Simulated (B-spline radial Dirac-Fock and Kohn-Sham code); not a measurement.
**X-ray form factors of californium in several charge states**

Method: Dirac-Fock densities. Computed with a radial atomic solver.

Configurations: Cf⁸⁸⁺ [He] 2s2 2p6; Cf⁸⁹⁺ [He] 2s2 2p5; Cf⁹⁰⁺ [He] 2s2 2p4; Cf⁹¹⁺ [He] 2s2 2p3; Cf⁹²⁺ [He] 2s2 2p2. The first column is f₀ of Cf⁸⁸⁺, the others are differences from it.

```
s (Å⁻¹)   Cf⁸⁸⁺  Δ Cf⁸⁹⁺  Δ Cf⁹⁰⁺  Δ Cf⁹¹⁺  Δ Cf⁹²⁺
      0  10.000   -1.000   -2.000   -3.000   -4.000
   0.05  10.000   -1.000   -2.000   -3.000   -4.000
    0.1   9.998   -1.000   -2.000   -2.999   -3.999
   0.15   9.996   -1.000   -1.999   -2.999   -3.998
    0.2   9.993   -0.999   -1.998   -2.997   -3.997
   0.25   9.989   -0.999   -1.997   -2.996   -3.995
    0.3   9.984   -0.998   -1.996   -2.994   -3.992
   0.35   9.979   -0.997   -1.995   -2.992   -3.990
    0.4   9.972   -0.996   -1.993   -2.990   -3.986
   0.45   9.965   -0.996   -1.991   -2.987   -3.983
    0.5   9.957   -0.994   -1.989   -2.984   -3.979
    0.6   9.938   -0.992   -1.984   -2.977   -3.969
    0.7   9.916   -0.989   -1.979   -2.968   -3.958
    0.8   9.890   -0.986   -1.972   -2.959   -3.946
    0.9   9.861   -0.982   -1.965   -2.948   -3.931
      1   9.829   -0.978   -1.957   -2.936   -3.915
    1.1   9.794   -0.974   -1.948   -2.923   -3.898
    1.2   9.756   -0.969   -1.938   -2.908   -3.879
    1.4   9.669   -0.958   -1.916   -2.876   -3.836
    1.6   9.571   -0.945   -1.892   -2.839   -3.788
```
